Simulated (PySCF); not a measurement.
Compound: C₃H₈GeS.
SMILES: `[CH3][GeH2][C](C)=S`

The closed-shell SCF was solved with PySCF and density fitting under several settings on one GFN2-xTB geometry (grid level 2 and gas phase unless stated).

```tsv
settings	basis functions	SCF cycles	E (Eh)	HOMO (eV)	LUMO (eV)	dipole (D)
PBE0/pcSseg-1	156	12	-2593.5040	-6.22	-2.23	1.89
PBE0/def2-SVPD	189	12	-2593.2961	-6.24	-2.29	1.94
BHandHLYP/def2-TZVP, fitting basis def2-qzvpp-jkfit, energy threshold 1e-06 Eh	226	8	-2594.2583	-7.22	-1.11	1.90
LC-wPBE/aug-pcSseg-1, IEF-PCM tetrahydrofuran	233	13	-2593.6090	-9.03	-0.11	2.89
B97-2/pcSseg-1, start guess vsap	156	12	-2594.5844	-5.97	-2.28	1.88
PBE0/STO-3G, fitting basis def2-universal-jkfit, start guess vsap	50	12	-2564.0774	-2.46	1.72	1.17
```

Question: Estimate the rows for these settings: (1) LC-wPBE/aug-cc-pVDZ, energy threshold 1e-06 Eh; (2) PBE0/def2-SVPD, IEF-PCM acetonitrile, fitting basis def2-qzvpp-jkfit.

Answer: 
| settings | basis functions | SCF cycles | E (Eh) | HOMO (eV) | LUMO (eV) | dipole (D) |
| --- | --- | --- | --- | --- | --- | --- |
| LC-wPBE/aug-cc-pVDZ, energy threshold 1e-06 Eh | 204 | 8 | -2593.8177 | -8.85 | -0.02 | 2.01 |
| PBE0/def2-SVPD, IEF-PCM acetonitrile, fitting basis def2-qzvpp-jkfit | 189 | 10 | -2593.3009 | -6.40 | -2.33 | 3.08 |

Question: Over all rows, what range does the HOMO–LUMO gap span?

Answer: From 3.69 eV (B97-2/pcSseg-1, start guess vsap) to 8.92 eV (LC-wPBE/aug-pcSseg-1, IEF-PCM tetrahydrofuran). The functional of the narrowest has 21 % exact exchange, that of the widest range-separated exact exchange.

Question: Compare two rows with the functional PBE0: PBE0/STO-3G, fitting basis def2-universal-jkfit, start guess vsap and PBE0/pcSseg-1. Which energy is lower, and by how much?

Answer: PBE0/pcSseg-1 (156 functions) lies 29.4266 Eh or 18465 kcal/mol below PBE0/STO-3G, fitting basis def2-universal-jkfit, start guess vsap (50 functions).

Cycle counts include a coarse-grid stage where the run had one. Geometry: GFN2-xTB, one conformer.

The values belong to the conformer `[CH3:1][GeH2:2][C:3]([CH3:4])=[S:5]`: C1–Ge2–C3–C4 -176°.

Wall times with 13 atoms in the input: PBE0/STO-3G NMR shielding, 11 s; PBE0/pcSseg-1 NMR shielding, 21 s; B97-2/pcSseg-1 NMR shielding, 22 s; TDDFT PBE0/def2-SVPD (2 runs), 23 to 26 s each; LC-wPBE/aug-pcSseg-1 NMR shielding, 44 s; BHandHLYP/def2-TZVP indirect spin-spin coupling, 46 s; LC-wPBE/aug-cc-pVDZ indirect spin-spin coupling, 49 s. They ran on one thread of Arm Neoverse V1. This isn't a like-for-like benchmark. The hosts were shared with other jobs, which can slow a run.
